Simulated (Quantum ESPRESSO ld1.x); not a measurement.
Results of a calculation; reference values are marked as such.
The run below uses ld1.x (Quantum ESPRESSO 7.5).

```
 &input
    zed=84.0,
    iswitch=1,
    rel=0,
    dft='PBE',
    config='[Hg]',
    verbosity='high',
    prefix='ld1',
    max_out_wfc=37,
    file_charge='ld1.rho',
 /
```

Command: `OMP_NUM_THREADS=1 ld1.x < ld1.in > ld1.out`

Output (excerpt):

```
     Program LD1 v.7.5 starts

     --------------------------- All-electron run ----------------------------

     atomic number is 84.00
     dft =PBE   lsd =0 sic =0 latt =0  beta=0.20 tr2=1.0E-14
     Exchange-correlation= PBE
                           (   1   4   3   4   0   0   0)
     mesh =2005 r(mesh) =  99.60210 a.u. xmin = -7.00 dx = 0.00800
     1 Ry =  13.60569312 eV

     n l     nl                  e(Ry)          e(Ha)          e(eV)
     1 0     1S 1( 2.00)   -6108.962133011   -3054.481066505 -83116.6640817
     2 0     2S 1( 2.00)   -1038.031228220    -519.015614110 -14123.1343433
     2 1     2P 1( 6.00)   -1000.729911444    -500.364955722 -13615.6240741
     3 0     3S 1( 2.00)    -252.630705642    -126.315352821  -3437.2158544
     3 1     3P 1( 6.00)    -234.780114149    -117.390057074  -3194.3461845
     4 0     4S 1( 2.00)     -59.877863427     -29.938931713   -814.6798346
     4 1     4P 1( 6.00)     -51.956106267     -25.978053133   -706.8988377
     3 2     3D 1(10.00)    -201.457552342    -100.728776171  -2740.9696345
     5 0     5S 1( 2.00)     -12.974331514      -6.487165757   -176.5247731
     5 1     5P 1( 6.00)     -10.222188359      -5.111094180   -139.0799579
     4 2     4D 1(10.00)     -37.297905719     -18.648952860   -507.4638593
     6 0     6S 1( 2.00)      -3.535112770      -1.767556385    -48.0976595
     5 2     5D 1(10.00)      -5.656270993      -2.828135496    -76.9574873
     4 3     4F 1(14.00)     -17.327417182      -8.663708591   -235.7515208

     final scf error:  3.4E-15 reached in  49 iterations

     Etot =  -41354.191380 Ry,  -20677.095690 Ha, -562652.437271 eV

     Ekin =   41345.041903 Ry,   20672.520952 Ha,  562527.952293 eV
     Encl =  -98111.058389 Ry,  -49055.529195 Ha,-1334868.952416 eV
     Eh   =   16163.334303 Ry,    8081.667151 Ha,  219913.366371 eV
     Exc  =    -751.509197 Ry,    -375.754599 Ha,  -10224.803519 eV

     normalization and overlap integrals

     s(1S/1S) =  1.000000  <r> =   0.0180  <r2> =    0.0004  r(max) =   0.0120
     s(2S/2S) =  1.000000  <r> =   0.0757  <r2> =    0.0067  r(max) =   0.0649
     s(2P/2P) =  1.000000  <r> =   0.0639  <r2> =    0.0049  r(max) =   0.0502
     s(3S/3S) =  1.000000  <r> =   0.1899  <r2> =    0.0411  r(max) =   0.1764
     s(3P/3P) =  1.000000  <r> =   0.1806  <r2> =    0.0377  r(max) =   0.1655
     s(4S/4S) =  1.000000  <r> =   0.4130  <r2> =    0.1920  r(max) =   0.3895
     s(4P/4P) =  1.000000  <r> =   0.4149  <r2> =    0.1951  r(max) =   0.3895
     s(3D/3D) =  1.000000  <r> =   0.1572  <r2> =    0.0288  r(max) =   0.1302
     s(5S/5S) =  1.000000  <r> =   0.9015  <r2> =    0.9085  r(max) =   0.8396
     s(5P/5P) =  1.000000  <r> =   0.9588  <r2> =    1.0330  r(max) =   0.8739
     s(4D/4D) =  1.000000  <r> =   0.4171  <r2> =    0.2002  r(max) =   0.3773
     s(6S/6S) =  1.000000  <r> =   2.0801  <r2> =    4.8089  r(max) =   1.9140
     s(5D/5D) =  1.000000  <r> =   1.1411  <r2> =    1.4875  r(max) =   0.9932
     s(4F/4F) =  1.000000  <r> =   0.4202  <r2> =    0.2092  r(max) =   0.3293

     ------------------------ End of All-electron run ------------------------
```

Run on one thread of a shared host, so times are rough (Intel(R) Xeon(R) Processor @ 2.60GHz): 0.37 s of CPU time, 1 s wall, 49 iterations on 2005 mesh points.
